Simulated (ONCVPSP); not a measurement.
# Plane-wave convergence, ONCV potential for Fm

```
Element                 : Fm
Generator               : ONCVPSP 4.0.1
Type                    : optimised norm-conserving Vanderbilt (ONCV)
Functional              : PBE
Relativity              : scalar-relativistic
Frozen core             : [Rn] 5f11
Valence charge          : 3
Reference configuration : 6d1 7s2
Partial waves           : 7s: rc 3.15 bohr, ncon 5, nbas 9, qcut 2 1/bohr, 2 projectors, debl 2.2 Ha; p scattering state at 0.33 Ha: rc 2.85 bohr, ncon 3, nbas 6, qcut 3.2 1/bohr, 2 projectors, debl 1.9 Ha; 6d: rc 2.85 bohr, ncon 4, nbas 8, qcut 4 1/bohr, 2 projectors, debl 2.5 Ha
Local potential         : polynomial inside 2.75 bohr (lpopt 5, dvloc0 0 Ha)
Core correction         : Teter function, fcfact 3.5, rcfact 1.3
```

Q: For each optimised wave give the share of its norm inside rc, the residual kinetic energy above qcut (Ha) and the cutoffs (Ha) for errors of 10, 1, 0.1 and 0.01 mHa per electron.

A:

```
         wave  norm inside rc  residual KE  10 mHa  1 mHa  0.1 mHa  0.01 mHa
           7s           0.403      2.8e-03     1.4    3.5     17.0      21.6
s projector 2           0.153      3.2e-01     7.0   23.1     28.1      30.9
p projector 1           0.110      3.5e-04     1.2    3.9     13.1      28.6
p projector 2           0.179      9.6e-03     5.1    7.6     20.1      38.4
           6d           0.494      3.9e-05     4.5    6.1      7.4      15.3
d projector 2           0.190      1.3e-03     6.1    8.3     14.8      33.3
```

The occupied waves need 6.1 Ha and 17 Ha for 1 and 0.1 mHa. The cutoffs count occupied waves only; projector 2 of the s channel, the hardest unoccupied one, needs 23 Ha at the loose tolerance. Note: ghosts flagged at negative energy: p at -67.9 eV; GHOST(+) flagged for s at 40.9 eV, d at 353.3 eV. A true bound ghost makes a file unfit for plane-wave use. 1 of 4 tests not solved or not reliable.

Time and hardware: the ONCVPSP run behind this took 5.1 s of wall time on one thread (processor not recorded).
